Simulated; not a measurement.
Reactions of CH$_{7}$BClNSi, SMILES `NBC[SiH2]Cl`.

Calculated with an electronic-structure code (gas phase, PBE0-D4/def2-TZVP geometries, no zero-point term in ΔE). CCSD(T)/CBS is the MP2 limit (def2-TZVPP, def2-QZVPP) plus CCSD(T) − MP2 in def2-TZVPP, frozen cores. This one scheme is used for every species, atoms too. Functionals use def2-TZVPP. B3LYP here is the variant with VWN-RPA as its local correlation; programs differ in this. Open shells (•) are unrestricted, without spin–orbit coupling. Spin–orbit coupling would lower the free atoms: a little for B, C, Cl, Si. One conformer a species, not always the lowest.

```
                                                             reaction  CCSD(T)/CBS(def2) (kJ/mol)
                    `NBC[SiH2]Cl` + `N=CO` → `NB/N=C/O` + `C[SiH2]Cl`                         -54
                  `NBC[SiH2]Cl` + `CBOC=O` → `CBBN` + `O=COC[SiH2]Cl`                           ?
                      `NBC[SiH2]Cl` → B• + C• + Cl• + 7 H• + N• + Si•                        4334
                            `NBC[SiH2]Cl` + H–F → `NBF` + `C[SiH2]Cl`                        -118
                        `NBC[SiH2]Cl` + `NBO` → `NBO[SiH2]Cl` + `CBN`                         -88
                `NBC[SiH2]Cl` + `[SiH3]S` → `[SiH3]SC[SiH2]Cl` + `BN`                           ?
                      `NBC[SiH2]Cl` + `NCS` → `NBC(N)S` + `C[SiH2]Cl`                           ?
                              `NBC[SiH2]Cl` + H₂ → `BC[SiH2]Cl` + NH₃                         121
                                        `NBC[SiH2]Cl` → `N[SiH2]CBCl`                          88
`NBC[SiH2]Cl` + `BN[SiH2][SiH3]` → `BN([SiH2][SiH3])[SiH2]Cl` + `CBN`                         -41
```

Task: Fill in the missing values. (Estimate.)

Result: the program gave: `NBC[SiH2]Cl` + `CBOC=O` → `CBBN` + `O=COC[SiH2]Cl`: +259.0 kJ/mol; `NBC[SiH2]Cl` + `[SiH3]S` → `[SiH3]SC[SiH2]Cl` + `BN`: +75.4 kJ/mol; `NBC[SiH2]Cl` + `NCS` → `NBC(N)S` + `C[SiH2]Cl`: +12.5 kJ/mol.

Largest T1 diagnostic: 0.015, for `CBOC=O`.

Wall times of runs on species here (2 to 15 atoms): PBE0-D4/def2-TZVPP single point (23 runs), 0.05 to 6.5 s each on 2 to 4 threads, plus one NVIDIA H100 GPU for one of the runs; PBE0-D4/def2-TZVP vibrational analysis (19 runs), 0.15 s to 4.7 min each on 2 to 4 threads. They ran on various AMD EPYC, Arm Neoverse and Intel Xeon processors (where recorded). Some hosts and some GPUs were shared, so the times are rough. The program was a development build.
